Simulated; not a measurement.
Series: H-ended zinc-blende GaP [110] rods of face-fused cages. Gas-phase values, no solvent. Each species was relaxed from one start; no search for lower structures was made at this level.

These are PBE-D3(BJ)/def2-SVP values and carry that method's errors. All candidates: neutral, multiplicity 1.

The HOMO is -4.59 eV and the HOMO–LUMO gap is 1.36 eV. The vertical ionisation energy (Delta-SCF) is 6.04 eV.

Q: Name which member has these values.
A) Ga19P19H44 rod of 8 cages
B) Ga7P7H20 rod of 2 cages
C) Ga15P15H36 rod of 6 cages
D) Ga11P11H28 rod of 4 cages

A: A, Ga19P19H44 rod of 8 cages. The others give Ga11P11H28 rod of 4 cages: -5.21 eV, 2.67 eV, 6.89 eV; Ga15P15H36 rod of 6 cages: -4.86 eV, 1.94 eV, 6.40 eV; Ga7P7H20 rod of 2 cages: -5.77 eV, 3.78 eV, 7.67 eV
